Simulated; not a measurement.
Values are calculated unless marked as measured or tabulated.
Species: Cm2+. Configuration: [Rn] 5f(5/2: 6, 7/2: 2). Code: a radial shooting solver on a logarithmic mesh with Libxc functionals. Model: Dirac Kohn-Sham, PBE, spin-unpolarised, spherical densities, finite nucleus; Fermi nuclear charge, rms radius 5.8153 fm.

Unscreened Slater integrals over Kohn-Sham orbitals (eV). Large and small components are both included.

\begin{tabular}{lr}
integral & value \\ \hline
F0(5f7/2,5f7/2) & 19.192 \\
F2(5f7/2,5f7/2) & 9.2965 \\
F4(5f7/2,5f7/2) & 5.9930 \\
F6(5f7/2,5f7/2) & 4.3729 \\
F0(5f7/2,5f5/2) & 19.516 \\
F2(5f7/2,5f5/2) & 9.4707 \\
F4(5f7/2,5f5/2) & 6.1117 \\
G2(5f7/2,5f5/2) & 9.4578 \\
G4(5f7/2,5f5/2) & 6.1052 \\
G6(5f7/2,5f5/2) & 4.4575 \\
F0(5f7/2,6p3/2) & 15.439 \\
F2(5f7/2,6p3/2) & 6.7923 \\
G2(5f7/2,6p3/2) & 4.6290 \\
G4(5f7/2,6p3/2) & 3.3653 \\
F0(5f7/2,6p1/2) & 17.162 \\
G4(5f7/2,6p1/2) & 4.4362 \\
F0(5f5/2,5f5/2) & 19.855 \\
F2(5f5/2,5f5/2) & 9.6616 \\
F4(5f5/2,5f5/2) & 6.2437 \\
F0(5f5/2,6p3/2) & 15.594 \\
F2(5f5/2,6p3/2) & 6.7505 \\
G2(5f5/2,6p3/2) & 4.4542 \\
G4(5f5/2,6p3/2) & 3.2610 \\
F0(5f5/2,6p1/2) & 17.376 \\
G2(5f5/2,6p1/2) & 6.0942 \\
F0(6p3/2,6p3/2) & 13.788 \\
F2(6p3/2,6p3/2) & 7.5260 \\
F0(6p3/2,6p1/2) & 14.767 \\
G2(6p3/2,6p1/2) & 7.4911 \\
F0(6p1/2,6p1/2) & 16.094 \\
\end{tabular}

The calculation behind this took 0.18 s of wall time on one thread (processor not recorded).
